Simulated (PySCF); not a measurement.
CH₅AlOSe. Atoms are numbered in the order given.

```xyz
9

Al     1.0594     0.5420     0.0000
H      2.6436     0.4912     0.0000
O      0.3235     2.0848     0.0000
C     -0.9658     2.6344     0.0000
H     -1.7735     1.8646     0.0000
H     -1.1159     3.2770     0.8966
H     -1.1159     3.2770    -0.8966
Se    -0.2976    -1.3595     0.0000
H      0.9156    -2.2176     0.0000
```

Geometry: PBE-D3(BJ)/def2-SVP. One conformer was computed; it need not be the lowest.

Level of theory: PBE/def2-TZVP run with PySCF.

Atomic charges (e):

```
atom  meta-Löwdin  Löwdin    IAO  Mulliken
----  -----------  ------  -----  --------
Al1          0.69   -0.14   0.81      0.37
H2          -0.12   -0.10  -0.18     -0.07
O3          -0.58    0.08  -0.62     -0.28
C4          -0.12   -0.38  -0.20     -0.21
H5           0.09    0.10   0.12      0.11
H6           0.11    0.11   0.14      0.12
H7           0.11    0.11   0.14      0.12
Se8         -0.28    0.13  -0.29     -0.29
H9           0.09    0.08   0.08      0.13
```
